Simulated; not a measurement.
## A rate constant, worked out

An elementary step of CH$_{8}$N$_{2}$Si, closed shell (CH₈N₂Si ([CH3][SiH]([NH2])[NH2]) → CH₅NSi ([CH3][SiH][NH]) + NH₃ (still joined by a long Si–N bond); Si–N, N–H broken or loosened, N–H formed or tightened). The start structure is the reactant molecule, and the electronic barrier above it is 2.291 eV by CCSD(T) at an estimated basis limit (MP2 extrapolated from triple and quadruple zeta, plus CCSD(T) − MP2 in triple zeta). Computed with an electronic-structure code (basis: def2-TZVPP and def2-QZVPP); correlated methods freeze the cores. Extrapolation: Hartree–Fock as exp(−7.88 √X), correlation as X^−2.97. Harmonic wavenumbers at PBE0-D4/def2-TZVP, in cm⁻¹:

Start: 152, 204, 218, 248, 291, 321, 366, 423, 657, 683, 707, 792, 820, 847, 891, 924, 965, 1273, 1449, 1449, 1573, 1579, 2158, 3043, 3123, 3132, 3609, 3614, 3706, 3714.

Saddle: 1116i, 154, 191, 251, 308, 350, 516, 617, 658, 698, 725, 790, 857, 865, 924, 935, 1059, 1268, 1442, 1447, 1454, 1551, 1987, 2140, 3040, 3122, 3133, 3538, 3633, 3694.

Work out the transition-state-theory rate constant at 800 K from these numbers alone (harmonic vibrations; rotation, path degeneracy and anharmonicity left out), and the Wigner tunnelling factor. Use 1 cm⁻¹ = 1.2398 × 10⁻⁴ eV and k_B = 8.617 × 10⁻⁵ eV/K.

Zero-point energies, half the sums: start 42931/2 cm⁻¹ = 2.6614 eV; saddle, real modes only, 41347/2 cm⁻¹ = 2.5632 eV.
Barrier with zero-point energy: 2.291 + 2.5632 − 2.6614 = 2.1928 eV.
k_BT = 0.06894 eV, so the barrier is 31.81 k_BT.
Vibrational partition functions from the zero-point level, ln q = −Σ ln(1 − exp(−hν/k_BT)): start 10.712, saddle 9.004.
k = (k_BT/h) exp(ln q‡ − ln q) exp(−E0/k_BT), with log₁₀(k_BT/h in s⁻¹) = 13.22: log₁₀ k = 13.22 + (-1.708 − 31.81)/2.3026 = -1.34, so k ≈ 5 × 10^(-2) s⁻¹.
Wigner factor: 1 + (hν‡/k_BT)²/24 = 1 + (2.01)²/24 = 1.17. A change of 1 kcal/mol (0.043 eV) in the barrier would change k by a factor of 1.9 at this temperature.

No T1 diagnostic of these runs exceeds 0.014.

Labels in which every atom is bracketed show which atoms are joined, not bond orders.

For scale, one of the runs: CCSD(T)/def2-TZVPP, 247 basis functions, launched by `dft run in.yaml --threads 4 --pin off --events-out ev --progress --plain --max-ram 9574MiB`. Hardware: 4 CPU threads of an Intel Xeon 6975P-C, shared host. Wall time 29 s; peak host memory 5.6 GiB.
